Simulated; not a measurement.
Program: an electronic-structure code. Geometries: PBE0-D4/def2-TZVP. ΔE: electronic, gas phase. CCSD(T)/CBS adds triple-zeta CCSD(T) − MP2 to the extrapolated MP2 energy (def2 sets, frozen cores). This one scheme is used for every species. Functionals use def2-TZVPP. One conformer a species, not always the lowest.

`CB(F)CCl` + `CCO` → `CCOB(C)F` + `CCl`  (ligand exchange at a B–C bond)

`CB(F)CCl`:

```xyz
10

C     1.073   -0.575    0.692
B    -0.399   -0.164    0.397
F    -1.328   -0.343    1.333
C    -0.883    0.468   -0.967
Cl   -0.485    2.207   -0.726
H     1.197   -1.626    0.398
H     1.321   -0.512    1.753
H     1.795    0.002    0.112
H    -1.956    0.405   -1.143
H    -0.337    0.138   -1.849
```

`CCO`:

Cartesian coordinates in Å:
```
C 0.492 0.482 0.600
C -0.579 -0.333 -0.092
O -0.480 -0.287 -1.501
H 0.354 0.463 1.684
H 0.462 1.520 0.264
H 1.489 0.083 0.387
H -1.569 0.064 0.144
H -0.555 -1.372 0.267
H 0.386 -0.620 -1.752
```

`CCOB(C)F`:

```xyz
14

C     1.109    1.046   -1.534
C     0.303   -0.223   -1.392
O    -0.611   -0.124   -0.305
B    -0.309   -0.559    0.934
C    -1.318   -0.426    2.117
F     0.892   -1.122    1.152
H     1.758    0.984   -2.411
H     0.451    1.909   -1.652
H     1.739    1.206   -0.655
H     0.961   -1.086   -1.253
H    -0.302   -0.398   -2.284
H    -0.876    0.155    2.932
H    -1.545   -1.411    2.535
H    -2.251    0.049    1.816
```

`CCl`:

Cartesian coordinates in Å:
```
C 0.093 0.054 0.098
Cl -1.042 -0.601 -1.096
H -0.016 -0.504 1.025
H -0.139 1.104 0.261
H 1.104 -0.053 -0.289
```

```tsv
level	ΔE (kcal/mol)	difference from CCSD(T)/CBS
PBE-D4	-33.7	1.8
r2SCAN-D4	-35.7	-0.2
PBE0-D4	-34.5	1.0
ωB97M-V	-35.4	0.1
B2PLYP	-36.3	-0.8
PBE	-33.8	1.7
SCS-MP2/def2-TZVPP	-36.1	-0.6
CCSD(T)/def2-TZVPP	-35.6	-0.1
MP2/def2-QZVPP	-35.7	-0.2
CCSD/CBS(def2)	-35.7	-0.2
CCSD(T)/CBS	-35.5	0
```

Largest T1 diagnostic among the species: 0.012.

In def2-TZVPP, CCSD(T) changes the Hartree–Fock value by +2.6 kcal/mol (the triples alone add +0.3 kcal/mol) and MP2 changes it by +2.5 kcal/mol. From PBE to PBE0 (25 % exact exchange), in def2-TZVPP and without D4, ΔE moves by −0.8 kcal/mol.

CCSD(T)/CBS has its own doubt, a few kJ/mol and more with outer-core shells, so smaller differences from it don't rank the levels.

Wall-clock times of runs on species here (5 to 14 atoms): PBE-D4/def2-TZVPP single point (4 runs), 1.4 to 3.1 s each on 2 to 4 threads, plus one NVIDIA H100 GPU for one of the runs; B97M-V/def2-TZVPP single point (2 runs), 4.9 to 5.5 s each on 2 threads; PBE0-D4/def2-TZVP relaxation (4 runs), 6.5 to 22 s each on 2 to 4 threads, plus one NVIDIA H100 GPU for one of the runs; PBE0-D4/def2-TZVP vibrational analysis (2 runs), 16 to 63 s each on 2 threads. They ran on AMD EPYC 7R13 or Arm Neoverse V2 (where recorded). Some hosts and some GPUs were shared with other jobs. The program was a development build.
